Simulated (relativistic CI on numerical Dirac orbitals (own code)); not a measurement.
**Level scheme of No XXXI**

Method of calculation: Dirac-Coulomb-Breit CI, KLI orbitals optimised for each configuration, model QED (radiative potential, 1s self-energy scaled to tabulated hydrogen-like ionisation energies), unscaled Slater integrals (own radial code, finite nucleus).

Configuration list (outside the closed core [Kr] 4d10 4f14): 5s²5p⁶5d⁴, 5s²5p⁶5d³5f, 5s²5p⁵5d⁵, 5s²5p⁶5d³6s, 5s²5p⁶5d³5g, 5s5p⁶5d⁵, 5s²5p⁵5d⁴5f, 5s²5p⁶5d³6p, 5s²5p⁶5d²5f6s, 5s²5p⁵5d⁴5g, 5s5p⁶5d⁴5f, 5s²5p⁶5d²6s6p, 5s²5p⁶5d³6d, 5s²5p⁶5d²5f5g, 5s²5p⁶5d³7s, 5s²5p⁶5d²6s², 5s²5p⁶5d5f6s², 5s²5p⁶5d5g6s², 5s²5p⁵5d²5f6s², 5p⁶5d⁶, 5p⁵5d⁷, 5p⁵5d⁶5f. Double excitations out of closed p, d and f shells are left out; levels of such configurations are missing from the list, as are those of other unlisted configurations, and high levels can miss mixing partners. These lack a partner that the ground configuration has and come out too high: 5s²5p⁵5d⁴5g.

The lowest level is 5s²5p⁶5d⁴ ³P0, with 60 % of that term; Hund's rules for 5s²5p⁶5d⁴ give ⁵D with J = 0, of which the calculation keeps J, while another term leads.

```
No.  Configuration  Term  J  E (cm⁻¹)   %  Next component (%)
  1      5s²5p⁶5d⁴    ³P  0         0  60               26 ⁵D
  2      5s²5p⁶5d⁴    ⁵D  1    150231  57               42 ³P
  3      5s²5p⁶5d⁴    ³F  4    179564  27               24 ³H
  4      5s²5p⁶5d⁴    ⁵D  2    185525  32               18 ³D
  5      5s²5p⁶5d⁴    ³F  3    192504  30               20 ³G
  6      5s²5p⁶5d⁴    ⁵D  2    323229  54               14 ¹D
  7      5s²5p⁶5d⁴    ⁵D  0    323231  66               22 ¹S
  8      5s²5p⁶5d⁴    ³H  4    329789  40               34 ⁵D
  9      5s²5p⁶5d⁴    ⁵D  3    332696  48               30 ³G
 10      5s²5p⁶5d⁴    ³H  5    342735  66               33 ³G
 11      5s²5p⁶5d⁴    ¹I  6    350711  54               45 ³H
 12      5s²5p⁶5d⁴    ³D  1    354156  43               40 ³P
 13      5s²5p⁶5d⁴    ³F  3    361283  44               22 ³D
 14      5s²5p⁶5d⁴    ³G  4    364006  53               40 ¹G
 15      5s²5p⁶5d⁴    ³F  2    367608  33               28 ³D
 16      5s²5p⁶5d⁴    ³F  2    400166  50               30 ³P
 17      5s²5p⁶5d⁴    ³F  4    407734  64               28 ¹G
 18      5s²5p⁶5d⁴    ¹D  2    438211  45               26 ³P
 19      5s²5p⁶5d⁴    ³P  0    478270  54               45 ¹S
 20      5s²5p⁶5d⁴    ⁵D  4    504106  39               23 ³H
 21      5s²5p⁶5d⁴    ³F  3    506976  41               32 ⁵D
 22      5s²5p⁶5d⁴    ³D  1    519851  48               29 ³P
 23      5s²5p⁶5d⁴    ³G  5    521536  66               33 ³H
 24      5s²5p⁶5d⁴    ³H  6    523350  54               45 ¹I
 25      5s²5p⁶5d⁴    ³F  2    541882  45               36 ³P
 26      5s²5p⁶5d⁴    ³D  3    545966  35               32 ¹F
 27      5s²5p⁶5d⁴    ¹S  0    563365  73               21 ³P
 28      5s²5p⁶5d⁴    ³P  1    580123  88                8 ³D
 29      5s²5p⁶5d⁴    ³F  3    580449  65               31 ¹F
 30      5s²5p⁶5d⁴    ¹G  4    583971  64               24 ³F
 31      5s²5p⁶5d⁴    ¹D  2    591233  57               28 ³P
 32      5s²5p⁶5d⁴    ³F  4    703601  46               21 ¹G
 33      5s²5p⁶5d⁴    ¹D  2    726603  32               24 ³D
 34      5s²5p⁶5d⁴    ³P  0    789775  53               44 ¹S
 35     5p⁵5d⁵(4P)   ⁵D°  4   1235609  31              25 ³F°
 36     5p⁵5d⁵(2D)   ³P°  2   1253895  24              17 ³D°
 37     5p⁵5d⁵(2D)   ³D°  3   1281824  28              21 ⁵P°
 38     5p⁵5d⁵(2F)   ³D°  1   1318990  32              13 ⁵F°
 39     5p⁵5d⁵(6S)   ⁷P°  4   1375912  39              15 ³G°
 40      5s²5p⁵5d⁵   ⁵P°  3   1397451  22              19 ³F°
 41     5p⁵5d⁵(4D)   ⁵F°  5   1400644  35              30 ⁵G°
 42     5p⁵5d⁵(4D)   ⁵P°  2   1403282  20              19 ³F°
 43     5p⁵5d⁵(4G)   ⁵G°  6   1405361  35              35 ³H°
 44     5p⁵5d⁵(4D)   ⁵P°  1   1408918  37              28 ³P°
 45     5p⁵5d⁵(4P)   ⁵D°  3   1411448  27              20 ⁵F°
 46     5p⁵5d⁵(2F)   ³F°  4   1415990  40              17 ⁵G°
 47     5p⁵5d⁵(2S)   ³P°  2   1421880  27              14 ⁵D°
 48     5p⁵5d⁵(2H)   ³I°  7   1423293  44              37 ⁵H°
 49     5p⁵5d⁵(2D)   ³F°  4   1430142  25              19 ⁵F°
 50     5p⁵5d⁵(2F)   ³G°  5   1437904  32              17 ³H°
 51     5p⁵5d⁵(2F)   ³F°  3   1439291  31              20 ³D°
 52     5p⁵5d⁵(2G)   ³G°  4   1448504  24              24 ³F°
 53     5p⁵5d⁵(2H)   ³H°  6   1451106  44              20 ⁵G°
 54     5p⁵5d⁵(2G)   ³G°  5   1451246  33              30 ³H°
 55     5p⁵5d⁵(4P)   ³D°  2   1457129  25              19 ³F°
 56     5p⁵5d⁵(2F)   ³D°  1   1461267  40              20 ³P°
 57     5p⁵5d⁵(2G)   ³F°  2   1466292  21              12 ⁵F°
 58      5d³(2D)5f   ³H°  4   1467531  30              22 ⁵I°
 59     5p⁵5d⁵(4F)   ⁵D°  0   1470177  45              35 ³P°
 60      5s²5p⁵5d⁵   ³F°  2   1475795  15              15 ¹D°
 61     5p⁵5d⁵(4G)   ⁵F°  3   1479206  16              16 ³G°
 62     5p⁵5d⁵(4G)   ⁵F°  1   1485923  23              17 ³P°
 63      5d³(2D)5f   ³G°  3   1492954  12    11 5s²5p⁵5d⁵ ³G°
 64     5p⁵5d⁵(2D)   ³D°  2   1495223  30              14 ³P°
 65     5p⁵5d⁵(2F)   ³G°  5   1499733  38              18 ¹H°
 66     5p⁵5d⁵(2G)   ³F°  4   1502684  25              25 ³G°
 67     5p⁵5d⁵(2D)   ³P°  1   1517223  34              32 ³D°
 68     5p⁵5d⁵(2D)   ³P°  0   1521831  71              23 ⁵D°
 69     5p⁵5d⁵(2F)   ³D°  2   1522011  15              15 ³F°
 70      5d³(4F)5f   ⁵I°  4   1523320  16              14 ³H°
```

Energies count from the lowest computed level; ° marks odd parity. Percentages are summed over parent terms; the parents shown are those of the largest component, closed shells are left out there.

The mean weight of the leading LS term, summed over parents, in these 70 levels is 40 %, and that of the leading jj configuration (from the same eigenvectors) 90 %, so jj coupling describes them better and the LS labels are nominal.

At this charge energies of transitions that change n are usually good to better than 1 %, and those within a shell (Δn = 0) to a few per cent. Terms inside the open d or f shell come out 10 to 20 % too wide with unscaled integrals.

LS names give the leading component of a level, which can be under half, so a name can repeat, a term be missing and a line seem to break the LS rules.

Run time: the run behind this took 18 s (wall time) on one thread of Arm Neoverse V2. The host was shared with other jobs.
